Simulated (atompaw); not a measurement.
# Logarithmic derivatives: mercury (Hg), PAW (atompaw)

```json
{
  "Element": "Hg (Z = 80)",
  "Generator": "atompaw 4.2.0.5",
  "Type": "PAW",
  "Functional": "LDA (PW92)",
  "Relativity": "scalar-relativistic",
  "Frozen core": "[Xe] 4f14",
  "Valence charge": "12",
  "Reference configuration": "5d10 6s1 6p1",
  "Partial waves": "6s (bound): rc 2.75 bohr; 6s channel at 0.3 Ry: rc 2.75 bohr; 6p (bound): rc 2.75 bohr; 6p channel at 1.8 Ry: rc 2.75 bohr; 5d (bound): rc 2.75 bohr; 5d channel at 0.25 Ry: rc 1.35 bohr",
  "Local potential": "bessel scheme, radius 2.25 bohr",
  "Core correction": "smooth core density matched at 2.60 bohr",
  "Augmentation charge": "sinc compensation charge, radius 2.65 bohr; PAW radius 2.75 bohr; waves and projectors: custom rrkj vanderbiltortho"
}
```

The phase is arctan(r·u′/u) with u = r·R(r), unwrapped; energies in Ry, scanned from -3 to 5 Ry. A pole is an energy at which the radial function vanishes at the test radius. The pseudo phase is shifted by a multiple of π to meet the all-electron one at the reference energy, and phase errors are pseudo minus all-electron; the curves can meet again beyond the range given. Levels narrower than the energy grid can be missing from the lists of poles.

Task: For each channel, where are the poles, and over which energies does the pseudopotential scatter like the atom?

Result:

```csv
channel,radius (bohr),reference energy (Ry),"poles, all-electron","poles, pseudo",unbroken range about the reference energy with phases within 0.05 rad,phase error 1 Ry above the reference energy (rad)
s,2.76,-0.64,0.66,"0.66, 4.33",below 2.8,-0.000
p,2.76,-0.17,2.19,2.19,below 4.4,-0.000
d,2.76,-0.90,"-0.71, 4.78",-0.71,below 1.8,+0.000
```

Phases in the p channel:

```
E (Ry)  all-electron  pseudo
 -3.00         1.339   1.337
 -2.52         1.312   1.311
 -2.04         1.274   1.273
 -1.56         1.216   1.216
 -1.08         1.115   1.115
 -0.60         0.894   0.894
 -0.12         0.234   0.234
  0.36        -0.850  -0.850
  0.84        -1.273  -1.274
  1.32        -1.435  -1.435
  1.80        -1.522  -1.522
  2.28        -1.580  -1.580
  2.76        -1.627  -1.627
  3.24        -1.670  -1.673
  3.72        -1.718  -1.726
  4.20        -1.780  -1.804
  4.68        -1.875  -1.965
```

The atompaw run behind this took 18 s on one thread (processor not recorded).
